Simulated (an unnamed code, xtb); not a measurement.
**C5H4O3: which of two isomers lies lower**

We compare a, `O=C(O)c1ccco1`, a singlet, with b, `CC1=CC(=O)OC1=O`, a singlet. Both are isolated molecules in the gas phase, relaxed with PBE0-D3(BJ)/def2-SVP; the shapes shown needn't be the lowest conformers.

a (Å):

```xyz
12

C    -0.8522    0.2122    2.4351
C    -0.3491   -0.4580    1.2348
C     0.8990   -0.9596    0.9738
C     0.8356   -1.5008   -0.3393
C    -0.4457   -1.2834   -0.7677
O    -0.1749    0.4175    3.4115
O    -2.1363    0.5715    2.3360
O    -1.1634   -0.6569    0.1735
H    -2.3585    1.0000    3.1763
H     1.7440   -0.9316    1.6574
H     1.6318   -1.9881   -0.8973
H    -0.9668   -1.5160   -1.6933
```

b (Å):

```xyz
12

C    -1.6924   -0.7773    2.0113
C    -0.4917   -0.5986    1.1669
C     0.6713    0.0338    1.3788
C     1.5139   -0.1155    0.1701
C    -0.4198   -1.1808   -0.2129
O     2.6082    0.2899   -0.0560
O     0.7961   -0.8581   -0.7505
O    -1.2427   -1.8188   -0.7897
H    -2.5779   -0.3659    1.5017
H    -1.5791   -0.2914    2.9883
H    -1.8942   -1.8497    2.1601
H     1.0087    0.5818    2.2577
```

Energies in hartree; the thermal terms are from GFN2-xTB frequencies at re-optimised GFN2-xTB minima (ideal gas, soft modes damped towards free rotors, one conformer each, 298.15 K, 1 atm) and include the zero-point energy:

|  | a | b |
| --- | --- | --- |
| E, CCSD(T)/def2-SVP | −417.188313 | −417.205078 |
| E, MP2/def2-SVP | −417.114755 | −417.126801 |
| E, MP2/def2-TZVPP | −417.887407 | −417.897819 |
| zero-point energy | 0.081959 | 0.080781 |
| H(298 K) − E | 0.089503 | 0.088928 |
| G(298 K) − E | 0.050743 | 0.048923 |

Q: Correct the CCSD(T) difference for the basis set by the MP2 change, then work out ΔE, ΔE₀, ΔH and ΔG for a → b in kJ/mol (1 Eh = 2625.50 kJ/mol) and the equilibrium ratio [b]/[a].

A: 1. Differences b − a: CCSD(T) −0.016765, MP2 in the small set −0.012046, MP2 in the large set −0.010412 Eh.
2. ΔE = −0.016765 + (−0.010412 − (−0.012046)) = −0.015131 Eh = −39.73 kJ/mol.
3. ΔE₀ = ΔE + ΔZPE = −0.015131 + (−0.001178) Eh = −42.82 kJ/mol.
4. ΔH = ΔE + (−0.000575) Eh = −41.24 kJ/mol.
5. ΔG = ΔE + (−0.001820) Eh = −44.50 kJ/mol, so ΔS = (ΔH − ΔG)/T = +11.0 J/(mol K).
6. kT = 0.9442 mEh, so K = [b]/[a] = exp(−ΔG/kT) = exp(+17.95) ≈ 6.3 × 10^7.

Structure b is favoured at this temperature. An error of 4 kJ/mol in ΔG would change K by a factor of 5. GFN2-xTB gave ΔE the other sign. Mirror images and further conformers aren't counted.

As drawn, b has 2 C–C, 1 C=C, 1 C=O, 1 C–O, 1 C–H in place of 3 C∷C, 2 C∷O, 1 O–H (∷ is an aromatic bond). Structure a has a 5-membered ring (with an aromatic ring), b a 5-membered ring.

Other levels gave ΔE = +7.9 (GFN2-xTB); −60.0 (HF/STO-3G, GFN2-xTB geometries); −37.1 (r2SCAN-D4/def2-SVP, GFN2-xTB geometries); −33.6 (PBE0-D3(BJ)/def2-SVP); −57.0 (HF/def2-SVP); −31.6 (MP2/def2-SVP); −44.0 (CCSD(T)/def2-SVP) kJ/mol. The correlated steps freeze 8 core orbitals. Programs: unnamed code, xtb 6.7.1.

Wall times with 12 atoms in the input: unnamed code (10 runs), 0.18 to 15 s each. They ran on 2 threads of Intel Xeon 6975P-C (Granite Rapids). Each time covers all that its run computed. The hosts were shared with other jobs. The unnamed code was a development build.
